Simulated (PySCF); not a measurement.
29Si chemical shifts

[PySCF 2.14: GFN2-xTB structure; NMR shieldings at PBE0/pcSseg-1/GIAO; single conformer; non-relativistic; averaged over atoms made equivalent by symmetry, fast rotation or ring inversion; gas phase]

Shieldings were converted by a linear fit to measured shifts: 29Si (scatter 8.9 ppm rms, 25.8 ppm with the 6 outliers that the fit left out vs TMS, solution or neat liquid). Occasional misses reach two or three times the rms, and more in compound classes unlike the fitted ones.

**Question.** Give the 29Si shifts of `F[SiH2]/C=C(\[SiH3])OC[SiH3]`, `CC#C[Si@@H](F)C/C=C\F`, `C=COC/C([SiH3])=C/[SiH3]`, `CO[Si@H](C)C(C)=C(F)F`, `CC(C)[Si@H](F)[SiH2]P`, `C=C[SiH2]CN([SiH3])C1=CC1`.

**Answer.** 
```json
{"compound": "[F:1][SiH2:2]/[CH:3]=[C:4](\\[SiH3:5])[O:6][CH2:7][SiH3:8]", "environment": "Si2: silicon bonded to C, F, 2 H", "δ (ppm)": "-9.1"}
{"compound": "[F:1][SiH2:2]/[CH:3]=[C:4](\\[SiH3:5])[O:6][CH2:7][SiH3:8]", "environment": "Si8: silicon bonded to C, 3 H", "δ (ppm)": "-66.6"}
{"compound": "[F:1][SiH2:2]/[CH:3]=[C:4](\\[SiH3:5])[O:6][CH2:7][SiH3:8]", "environment": "Si5: silicon bonded to C, 3 H", "δ (ppm)": "-70.9"}
{"compound": "CC#C[Si@@H](F)C/C=C\\F", "environment": "silicon bonded to 2 C, F, H", "δ (ppm)": "-19.3"}
{"compound": "[CH2:1]=[CH:2][O:3][CH2:4]/[C:5]([SiH3:6])=[CH:7]/[SiH3:8]", "environment": "Si8: silicon bonded to C, 3 H", "δ (ppm)": "-77.1"}
{"compound": "[CH2:1]=[CH:2][O:3][CH2:4]/[C:5]([SiH3:6])=[CH:7]/[SiH3:8]", "environment": "Si6: silicon bonded to C, 3 H", "δ (ppm)": "-78.3"}
{"compound": "CO[Si@H](C)C(C)=C(F)F", "environment": "silicon bonded to 2 C, O, H", "δ (ppm)": "-16.3"}
{"compound": "[CH3:1][CH:2]([CH3:3])[Si@H:4]([F:5])[SiH2:6][PH2:7]", "environment": "Si4: silicon bonded to C, F, Si, H", "δ (ppm)": "19.6"}
{"compound": "[CH3:1][CH:2]([CH3:3])[Si@H:4]([F:5])[SiH2:6][PH2:7]", "environment": "Si6: silicon bonded to P, Si, 2 H", "δ (ppm)": "-93.6"}
{"compound": "[CH2:1]=[CH:2][SiH2:3][CH2:4][N:5]([SiH3:6])[C:7]1=[CH:8][CH2:9]1", "environment": "Si6: silicon bonded to N, 3 H", "δ (ppm)": "-46.2"}
{"compound": "[CH2:1]=[CH:2][SiH2:3][CH2:4][N:5]([SiH3:6])[C:7]1=[CH:8][CH2:9]1", "environment": "Si3: silicon bonded to 2 C, 2 H", "δ (ppm)": "-54.6"}
```

**Question.** Match the shifts -19.6, -31.2, -125.1 ppm to `CCO[Si@H](F)C/C=C/F`, `CSCO[C@@H]1C[SiH2]1`, `CCC([SiH2]OC)=C(F)F`.

**Answer.** -19.6: CCO[Si@H](F)C/C=C/F (silicon bonded to C, F, O, H); -31.2: CCC([SiH2]OC)=C(F)F (silicon bonded to C, O, 2 H); -125.1: CSCO[C@@H]1C[SiH2]1 (silicon bonded to 2 C, 2 H, in a 3-membered ring).

Run times: 9 timed runs behind this (PBE0/pcSseg-1 NMR shielding; inputs of 17 to 22 atoms) took 33 to 87 s of wall time each (median 48 s), on one thread of various Arm Neoverse and Intel Xeon processors. The hosts were shared with other jobs, which can slow a run.
